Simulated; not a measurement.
Results of a calculation; reference values are marked as such.
Polarisability of the thorium ion Th+, [Rn] 6d1 7s2, at imaginary frequency. Level of theory: scalar-relativistic Kohn-Sham, LB94 model potential, spin-polarised, spherical densities, finite nucleus; open shells are filled with parallel spins first (spin-orbit coupling, left out, can overturn this in heavy ions); Fermi nuclear charge, rms radius 5.7848 fm (a radial shooting solver on a logarithmic mesh with Libxc functionals). Response by self-consistent Sternheimer equations with the Hartree and adiabatic LDA kernel, the relativistic mass of each level held fixed and spin-orbit coupling left out.

| w (hartree) | alpha1(iw) (bohr^3) |
|---|---|
| 0.00266 | 72.86 |
| 0.0143 | 72.55 |
| 0.0360 | 70.87 |
| 0.0697 | 65.99 |
| 0.118 | 56.46 |
| 0.186 | 43.44 |
| 0.280 | 30.54 |
| 0.413 | 20.41 |
| 0.605 | 13.32 |
| 0.892 | 8.445 |
| 1.35 | 5.046 |
| 2.12 | 2.748 |
| 3.59 | 1.310 |
| 6.94 | 0.4854 |
| 17.5 | 0.1102 |

Static values: alpha1 = 72.87 bohr^3 (10.80 angstrom^3; uncoupled 126.4). C6 = 985.7, triple-dipole C9 = 50120 atomic units. One-pole (London) frequency 4 C6 / (3 alpha1^2) = 0.247 hartree, against 0.502 for minus the highest occupied eigenvalue.

Timing: the run behind this took 4.4 s on one thread (processor not recorded).
